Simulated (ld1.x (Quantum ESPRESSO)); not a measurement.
aluminium: TM pseudisation with LDA (PZ), scalar-relativistic reference atom.

Input for ld1.x (Quantum ESPRESSO) 7.5:

```
&input
   title='Al', zed=13., rel=1, dft='PZ', iswitch=3,
   config='[Ne] 3s1 3p2',
   nld=2, rlderiv=3.05, eminld=-3.0, emaxld=5.0, deld=0.02
 /
 &inputp
   pseudotype=2, tm=.true., lloc=0,
   nlcc=.true., rcore=1.50,
   file_pseudopw='Al.UPF', file_wfcaegen='ae.wfc', file_wfcncgen='nc.wfc', file_beta='beta', file_chi='chi'
 /
2
3P  2  1   2.00   0.00  2.80  2.80  0.0
3S  1  0   1.00   0.00  2.05  2.05  0.0
 &test
   configts(1)='3s1 3p2'
 /
```

Command:

```bash
ld1.x < Al.in > Al.out
```

Output (shortened: banner, matrices, multipoles, cross overlaps and the repeated all-electron block are left out):

```
Program LD1 v.7.5
     --------------------------- All-electron run ----------------------------

     Al
     scalar relativistic calculation

     atomic number is 13.00
     dft =PZ   lsd =0 sic =0 latt =0  beta=0.20 tr2=1.0E-14
     Exchange-correlation= PZ
                           (   1   1   0   0   0   0   0)
     mesh =1135 r(mesh) = 100.48924 a.u. xmin = -7.00 dx = 0.01250
     1 Ry =  13.60569312 eV, c = 137.03599908

     n l     nl                  e(Ry)          e(Ha)          e(eV)
     1 0     1S 1( 2.00)      -110.6981       -55.3490     -1506.1243
     2 0     2S 1( 2.00)        -8.0318        -4.0159      -109.2785
     2 1     2P 1( 6.00)        -5.2537        -2.6268       -71.4799
     3 0     3S 1( 1.00)        -0.6372        -0.3186        -8.6690
     3 1     3P 1( 2.00)        -0.2507        -0.1253        -3.4108

     final scf error:  3.6E-15 reached in  22 iterations

     Etot =    -483.148556 Ry,    -241.574278 Ha,   -6573.570989 eV

     Ekin =     483.512910 Ry,     241.756455 Ha,    6578.528268 eV
     Encl =   -1156.027071 Ry,    -578.013535 Ha,  -15728.549568 eV
     Eh   =     224.217250 Ry,     112.108625 Ha,    3050.631097 eV
     Exc  =     -34.851645 Ry,     -17.425822 Ha,    -474.180786 eV

     normalization and overlap integrals

     s(1S/1S) =  1.000000  <r> =   0.1206  <r2> =    0.0196  r(max) =   0.0789
     s(2S/2S) =  1.000000  <r> =   0.6288  <r2> =    0.4744  r(max) =   0.4954
     s(2P/2P) =  1.000000  <r> =   0.6040  <r2> =    0.4642  r(max) =   0.4264
     s(3S/3S) =  1.000000  <r> =   2.4801  <r2> =    7.1841  r(max) =   2.0341
     s(3P/3P) =  1.000000  <r> =   3.2779  <r2> =   12.8713  r(max) =   2.5473

     ------------------------ End of All-electron run ------------------------

     --------------------- Generating NC pseudopotential ---------------------

      Generating local pot.: lloc=0, matching radius rcloc =   2.0500

      Computing core charge for nlcc:

       r > 1.51 : true rho core
       r < 1.51 : rho core = a sin(br)/r    a=   0.80  b=   1.83

      Integrated core pseudo-charge :   0.81

      Wfc   3P  rcut= 2.815  Using Troullier-Martins method

     ------------------- End of pseudopotential generation -------------------

     Computing logarithmic derivative in   3.05360
     Computing logarithmic derivative in   3.05360
     Computing the partial wave expansion
       no projector for channel:   0
     R is outside the sphere for l=    1 j= 0.00

     ---------------------- Testing the pseudopotential ----------------------

     Al
     scalar relativistic calculation

     atomic number is 13.00   valence charge is  3.00
     dft =PZ   lsd =0 sic =0 latt =0  beta=0.20 tr2=1.0E-14
     mesh =1135 r(mesh) = 100.48924 xmin = -7.00 dx = 0.01250

     n l     nl             e AE (Ry)        e PS (Ry)    De AE-PS (Ry)
     1 0     3S   1( 1.00)       -0.63716       -0.63716        0.00000
     2 1     3P   1( 2.00)       -0.25069       -0.25069        0.00000

     eps = 9.5E-15  iter =  9

     Etot =    -483.148556 Ry,    -241.574278 Ha,   -6573.570989 eV
     Etotps =    -4.068883 Ry,      -2.034441 Ha,     -55.359972 eV

     Ekin =       1.494020 Ry,       0.747010 Ha,      20.327174 eV
     Encl =      -6.466423 Ry,      -3.233212 Ha,     -87.980168 eV
     Ehrt =       2.716163 Ry,       1.358081 Ha,      36.955276 eV
     Ecxc =      -1.743295 Ry,      -0.871648 Ha,     -23.718740 eV
     (Ecc =      -0.505951 Ry,      -0.252975 Ha,      -6.883810 eV)
     Epseu=      -0.069347 Ry,      -0.034673 Ha,      -0.943514 eV

     ---------------------- End of pseudopotential test ----------------------
```

Generation and configuration tests took about 2.1 s on one core of a shared server CPU.

Transferability test of the new file with ld1.x, input:

```
&input
   title='Al', zed=13., rel=1, dft='PZ', iswitch=2,
   config='[Ne] 3s1 3p2'
 /
 &test
   file_pseudo='Al.UPF', nconf=10,
   configts(1)='3s1 3p2',
   configts(2)='3s2 3p1',
   configts(3)='3s2 3p0',
   configts(4)='3s1 3p0',
   configts(5)='3s1 3p1',
   configts(6)='3s0 3p3',
   configts(7)='3s2 3p1.3',
   configts(8)='3s2 3p0.5',
   configts(9)='3s1 3p2', lsdts(9)=1,
   configts(10)='3s2 3p1', lsdts(10)=1
 /
```

```bash
ld1.x < Al.test.in > Al.test.out
```

Pseudopotential blocks of its output, shortened (energy terms left out):

```
     ---------------------- Testing the pseudopotential ----------------------

     n l     nl             e AE (Ry)        e PS (Ry)    De AE-PS (Ry)
     1 0     3S   1( 1.00)       -0.63716       -0.63716        0.00000
     2 1     3P   1( 2.00)       -0.25069       -0.25069        0.00000

     eps = 9.3E-15  iter =  9

     Etot =    -483.148556 Ry,    -241.574278 Ha,   -6573.570989 eV
     Etotps =    -4.068883 Ry,      -2.034441 Ha,     -55.359971 eV

     ---------------------- End of pseudopotential test ----------------------

          ---------------------- Testing the pseudopotential ----------------------

     n l     nl             e AE (Ry)        e PS (Ry)    De AE-PS (Ry)
     1 0     3S   1( 2.00)       -0.57591       -0.57609        0.00018
     2 1     3P   1( 1.00)       -0.20498       -0.20518        0.00020

     eps = 6.9E-16  iter = 11

     Etot =    -483.527466 Ry,    -241.763733 Ha,   -6578.726321 eV
     Etotps =    -4.447789 Ry,      -2.223894 Ha,     -60.515248 eV
     dEtot_ae =      -0.378910 Ry
     dEtot_ps =      -0.378906 Ry,   Delta E=      -0.000004 Ry

     ---------------------- End of pseudopotential test ----------------------

          ---------------------- Testing the pseudopotential ----------------------

     n l     nl             e AE (Ry)        e PS (Ry)    De AE-PS (Ry)
     1 0     3S   1( 2.00)       -1.09686       -1.09642       -0.00044
     2 1     3P   1( 0.00)       -0.67303       -0.67291       -0.00012

     eps = 2.8E-16  iter =  7

     Etot =    -483.097743 Ry,    -241.548871 Ha,   -6572.879633 eV
     Etotps =    -4.017963 Ry,      -2.008981 Ha,     -54.667167 eV
     dEtot_ae =       0.050814 Ry
     dEtot_ps =       0.050920 Ry,   Delta E=      -0.000106 Ry

     ---------------------- End of pseudopotential test ----------------------

          ---------------------- Testing the pseudopotential ----------------------

     n l     nl             e AE (Ry)        e PS (Ry)    De AE-PS (Ry)
     1 0     3S   1( 1.00)       -1.75925       -1.75743       -0.00181
     2 1     3P   1( 0.00)       -1.27835       -1.27755       -0.00080

     eps = 2.9E-15  iter =  4

     Etot =    -481.673544 Ry,    -240.836772 Ha,   -6553.502421 eV
     Etotps =    -2.594856 Ry,      -1.297428 Ha,     -35.304815 eV
     dEtot_ae =       1.475013 Ry
     dEtot_ps =       1.474027 Ry,   Delta E=       0.000986 Ry

     ---------------------- End of pseudopotential test ----------------------

          ---------------------- Testing the pseudopotential ----------------------

     n l     nl             e AE (Ry)        e PS (Ry)    De AE-PS (Ry)
     1 0     3S   1( 1.00)       -1.15566       -1.15480       -0.00086
     2 1     3P   1( 1.00)       -0.72388       -0.72334       -0.00054

     eps = 2.6E-15  iter =  7

     Etot =    -482.670025 Ry,    -241.335012 Ha,   -6567.060235 eV
     Etotps =    -3.590556 Ry,      -1.795278 Ha,     -48.852005 eV
     dEtot_ae =       0.478532 Ry
     dEtot_ps =       0.478327 Ry,   Delta E=       0.000205 Ry

     ---------------------- End of pseudopotential test ----------------------

          ---------------------- Testing the pseudopotential ----------------------

     n l     nl             e AE (Ry)        e PS (Ry)    De AE-PS (Ry)
     1 0     3S   1( 0.00)       -0.68961       -0.68940       -0.00022
     2 1     3P   1( 3.00)       -0.28998       -0.28974       -0.00024

     eps = 2.5E-15  iter =  7

     Etot =    -482.755335 Ry,    -241.377667 Ha,   -6568.220939 eV
     Etotps =    -3.675641 Ry,      -1.837820 Ha,     -50.009639 eV
     dEtot_ae =       0.393221 Ry
     dEtot_ps =       0.393242 Ry,   Delta E=      -0.000021 Ry

     ---------------------- End of pseudopotential test ----------------------

          ---------------------- Testing the pseudopotential ----------------------

     n l     nl             e AE (Ry)        e PS (Ry)    De AE-PS (Ry)
     1 0     3S   1( 2.00)       -0.44704       -0.44723        0.00020
     2 1     3P   1( 1.30)       -0.09059       -0.09076        0.00018

     eps = 1.2E-15  iter = 11

     Etot =    -483.571403 Ry,    -241.785702 Ha,   -6579.324114 eV
     Etotps =    -4.491787 Ry,      -2.245894 Ha,     -61.113878 eV
     dEtot_ae =      -0.422847 Ry
     dEtot_ps =      -0.422904 Ry,   Delta E=       0.000057 Ry

     ---------------------- End of pseudopotential test ----------------------

          ---------------------- Testing the pseudopotential ----------------------

     n l     nl             e AE (Ry)        e PS (Ry)    De AE-PS (Ry)
     1 0     3S   1( 2.00)       -0.82198       -0.82194       -0.00004
     2 1     3P   1( 0.50)       -0.42514       -0.42524        0.00011

     eps = 3.4E-15  iter =  9

     Etot =    -483.371280 Ry,    -241.685640 Ha,   -6576.601294 eV
     Etotps =    -4.291511 Ry,      -2.145756 Ha,     -58.388982 eV
     dEtot_ae =      -0.222723 Ry
     dEtot_ps =      -0.222628 Ry,   Delta E=      -0.000095 Ry

     ---------------------- End of pseudopotential test ----------------------

          ---------------------- Testing the pseudopotential ----------------------

     n l     nl             e AE (Ry)        e PS (Ry)    De AE-PS (Ry)
     1 0     3S   1( 1.00)       -0.68196       -0.68291        0.00095
     2 1     3P   1( 2.00)       -0.28820       -0.28853        0.00033
     1 0     3S   2( 0.00)       -0.44653       -0.44454       -0.00199
     2 1     3P   2( 0.00)       -0.09377       -0.09299       -0.00079

     eps = 9.0E-15  iter =  6

     Etot =    -483.268448 Ry,    -241.634224 Ha,   -6575.202197 eV
     Etotps =    -4.190837 Ry,      -2.095418 Ha,     -57.019240 eV
     dEtot_ae =      -0.119892 Ry
     dEtot_ps =      -0.121954 Ry,   Delta E=       0.002062 Ry

     ---------------------- End of pseudopotential test ----------------------

          ---------------------- Testing the pseudopotential ----------------------

     n l     nl             e AE (Ry)        e PS (Ry)    De AE-PS (Ry)
     1 0     3S   1( 1.00)       -0.59287       -0.59343        0.00055
     2 1     3P   1( 1.00)       -0.22059       -0.22095        0.00036
     1 0     3S   2( 1.00)       -0.54881       -0.54841       -0.00040
     2 1     3P   2( 0.00)       -0.18010       -0.18000       -0.00010

     eps = 3.3E-15  iter = 11

     Etot =    -483.537442 Ry,    -241.768721 Ha,   -6578.862050 eV
     Etotps =    -4.457881 Ry,      -2.228940 Ha,     -60.652555 eV
     dEtot_ae =      -0.388886 Ry
     dEtot_ps =      -0.388998 Ry,   Delta E=       0.000112 Ry

     ---------------------- End of pseudopotential test ----------------------
```
